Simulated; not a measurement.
Es16+, 83 electrons, occupied as [Hg] 5f3 (the NIST ground configuration). Calculated with a radial shooting solver on a logarithmic mesh with Libxc functionals: Dirac Kohn-Sham, relativistic LDA (MacDonald-Vosko exchange, VWN5 correlation), spin-unpolarised, spherical densities, finite nucleus; open shells fill j = l - 1/2 first; Fermi nuclear charge, rms radius 5.85 fm (estimated from 0.836 A^(1/3) + 0.57 fm).

Unscreened Slater integrals over Kohn-Sham orbitals (cm^-1). Large and small components are both included. Empty in this configuration: 5f7/2.

F0(5f5/2,5f5/2): 232840
F2(5f5/2,5f5/2): 121230
F4(5f5/2,5f5/2): 81805
F0(5f5/2,6s1/2): 198420
G3(5f5/2,6s1/2): 50814
F0(5f5/2,5d5/2): 248640
F2(5f5/2,5d5/2): 128340
F4(5f5/2,5d5/2): 86526
G1(5f5/2,5d5/2): 159150
G3(5f5/2,5d5/2): 100860
G5(5f5/2,5d5/2): 73009
F0(5f5/2,5d3/2): 251680
F2(5f5/2,5d3/2): 128660
G1(5f5/2,5d3/2): 158710
G3(5f5/2,5d3/2): 100250
F0(5f5/2,5f7/2): 231350
F2(5f5/2,5f7/2): 120510
F4(5f5/2,5f7/2): 81326
G2(5f5/2,5f7/2): 120270
G4(5f5/2,5f7/2): 81187
G6(5f5/2,5f7/2): 60713
F0(6s1/2,6s1/2): 180120
F0(6s1/2,5d5/2): 206630
G2(6s1/2,5d5/2): 37946
F0(6s1/2,5d3/2): 208110
G2(6s1/2,5d3/2): 34241
F0(6s1/2,5f7/2): 197650
G3(6s1/2,5f7/2): 52118
F0(5d5/2,5d5/2): 268950
F2(5d5/2,5d5/2): 142840
F4(5d5/2,5d5/2): 98160
F0(5d5/2,5d3/2): 272970
F2(5d5/2,5d3/2): 144660
G2(5d5/2,5d3/2): 144050
G4(5d5/2,5d3/2): 99017
F0(5d5/2,5f7/2): 246770
F2(5d5/2,5f7/2): 127000
F4(5d5/2,5f7/2): 85492
G1(5d5/2,5f7/2): 157260
G3(5d5/2,5f7/2): 99565
G5(5d5/2,5f7/2): 72066
F0(5d3/2,5d3/2): 277260
F2(5d3/2,5d3/2): 146980
F0(5d3/2,5f7/2): 249710
F2(5d3/2,5f7/2): 127170
G3(5d3/2,5f7/2): 98452
G5(5d3/2,5f7/2): 71217
F0(5f7/2,5f7/2): 229910
F2(5f7/2,5f7/2): 119850
F4(5f7/2,5f7/2): 80910
F6(5f7/2,5f7/2): 60510

The run behind this took 0.19 s of wall time on one thread (processor not recorded).
